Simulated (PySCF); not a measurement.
# MAt for M along the fourth-period p block

PBE with double-zeta basis sets in PySCF, for the lowest determinant that a PBE0 search found; no spin–orbit coupling. De refers to high-spin ground-configuration atoms. A positive dipole means M(−)At(+).

```json
{"M": "Ga", "basis": "def2-SVP", "state (unpaired electrons)": "singlet (closed shell)", "Re (Å)": "2.696", "ωe (cm⁻¹)": "192", "De (eV)": "3.68", "μ (D)": "-2.07"}
{"M": "Ge", "basis": "def2-SVP", "state (unpaired electrons)": "doublet (π ↑)", "Re (Å)": "2.646", "ωe (cm⁻¹)": "210", "De (eV)": "3.12", "μ (D)": "-0.73"}
{"M": "As", "basis": "def2-SVP", "state (unpaired electrons)": "triplet (π ↑↑)", "Re (Å)": "2.616", "ωe (cm⁻¹)": "222", "De (eV)": "2.42", "μ (D)": "0.01"}
{"M": "Se", "basis": "def2-SVP", "state (unpaired electrons)": "doublet (π ↑)", "Re (Å)": "2.585", "ωe (cm⁻¹)": "232", "De (eV)": "2.38", "μ (D)": "1.31"}
{"M": "Br", "basis": "def2-SVP", "state (unpaired electrons)": "singlet (closed shell)", "Re (Å)": "2.621", "ωe (cm⁻¹)": "227", "De (eV)": "2.23", "μ (D)": "1.43"}
```

**Question.** By what factor does the harmonic wavenumber vary along the series?

**Answer.** At PBE it runs from 192 cm⁻¹ (GaAt) to 232 cm⁻¹ (AtSe), a factor of 1.21.

The state changes along the series, so neighbouring rows are not always alike in their bonding.

Spin–orbit coupling is left out, which matters for elements this heavy, above all for dissociation energies. States were picked by a PBE0 search and need not be the measured ground states.
